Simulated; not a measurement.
Reactions of C2H8O2Si2, SMILES `C=C[Si](O)(O)[SiH3]`.

Isolated molecules relaxed with PBE0-D4/def2-TZVP; ΔE leaves out vibrations. CBS: MP2 limit from def2 TZ/QZ plus the TZ coupled-cluster correction, frozen cores. This one scheme is used for every species, atoms too. Double bonds are as drawn, so ΔE can hold a change between cis and trans. Functionals use def2-TZVPP. No spin–orbit coupling; open shells (•) take unrestricted orbitals. Spin–orbit coupling would lower the free atoms: a little for C, O, Si. Bonds to Br are less sure, by a few kJ/mol each and by 10 to 20 or more in all where they break to atoms, as the def2 sets lack core-valence functions. Scalar relativity is left out up to krypton. One conformer a species, not always the lowest.

```json
{"reaction": "`C=C[Si](O)(O)[SiH3]` + `N[SiH3]` → `C=CN[SiH3]` + `O[SiH](O)[SiH3]`", "PBE0-D4 (kJ/mol)": "41", "ωB97M-V (kJ/mol)": "48", "MP2/CBS(def2) (kJ/mol)": "51"}
{"reaction": "`C=C[Si](O)(O)[SiH3]` + NH₃ → `C=C[Si](N)(O)[SiH3]` + H₂O", "PBE0-D4 (kJ/mol)": "43", "ωB97M-V (kJ/mol)": "46", "MP2/CBS(def2) (kJ/mol)": "42"}
{"reaction": "`C=C[Si](O)(O)[SiH3]` + `O[Si]Br` → `[SiH3]O[Si]Br` + `C=C[SiH](O)O`", "PBE0-D4 (kJ/mol)": "-87", "ωB97M-V (kJ/mol)": "-107", "MP2/CBS(def2) (kJ/mol)": "-115"}
{"reaction": "`C=C[Si](O)(O)[SiH3]` → 2 C• + 8 H• + 2 O• + 2 Si•", "PBE0-D4 (kJ/mol)": "5270", "ωB97M-V (kJ/mol)": "5308", "MP2/CBS(def2) (kJ/mol)": "5392"}
{"reaction": "`C=C[Si](O)(O)[SiH3]` + silanol → `C=C[Si](O)(O)O[SiH3]` + SiH₄", "PBE0-D4 (kJ/mol)": "-132", "ωB97M-V (kJ/mol)": "-151", "MP2/CBS(def2) (kJ/mol)": "-151"}
{"reaction": "`C=C[Si](O)(O)[SiH3]` + `N/C=C\\N` → `C=C[Si](N)(O)O` + `N/C=C/[SiH3]`", "PBE0-D4 (kJ/mol)": "-134", "ωB97M-V (kJ/mol)": "-152", "MP2/CBS(def2) (kJ/mol)": "-158"}
{"reaction": "`C=C[Si](O)(O)[SiH3]` + `[SiH3][SiH]1BC1` → `C=C[SiH](O)O` + `[SiH3]B1C[SiH]1[SiH3]`", "PBE0-D4 (kJ/mol)": "-8", "ωB97M-V (kJ/mol)": "-12", "MP2/CBS(def2) (kJ/mol)": "-16"}
{"reaction": "`C=C[Si](O)(O)[SiH3]` + H₂S → `C=C[Si](O)(O)S` + SiH₄", "PBE0-D4 (kJ/mol)": "-72", "ωB97M-V (kJ/mol)": "-82", "MP2/CBS(def2) (kJ/mol)": "-87"}
{"reaction": "`C=C[Si](O)(O)[SiH3]` → `C=C[SiH](O)O` + `[SiH2]`", "PBE0-D4 (kJ/mol)": "249", "ωB97M-V (kJ/mol)": "220", "MP2/CBS(def2) (kJ/mol)": "241"}
{"reaction": "`C=C[Si](O)(O)[SiH3]` → `O[SiH2]/C=C\\[SiH2]O`", "PBE0-D4 (kJ/mol)": "22", "ωB97M-V (kJ/mol)": "12", "MP2/CBS(def2) (kJ/mol)": "8"}
```

(1) Give the CCSD(T)/CBS values in the same order. (An estimate is asked.)

Largest T1 diagnostic: 0.015, for `[SiH3]B1C[SiH]1[SiH3]`.

Results:

(1) Computed: 51, 44, -107, 5314, -148, -148, -13, -78, 227, 15 kJ/mol.

Wall times of runs on species here (3 to 15 atoms): PBE0-D4/def2-TZVPP single point (22 runs), 0.2 to 51 s each on 2 to 4 threads, plus one NVIDIA H100 GPU for 6 of the runs; B97M-V/def2-TZVPP single point (15 runs), 0.55 to 22 s each on 2 to 4 threads; CCSD(T)/def2-TZVPP single point (22 runs), 0.3 s to 13 min each on 2 to 4 threads, plus one NVIDIA H100 GPU for 8 of the runs; PBE0-D4/def2-TZVP vibrational analysis (15 runs), 0.8 s to 2.8 min each on 2 to 4 threads, plus one NVIDIA H100 GPU for 2 of the runs. They ran on various AMD EPYC, Arm Neoverse and Intel Xeon processors (where recorded). Some hosts and some GPUs were shared, and the program was a development build.
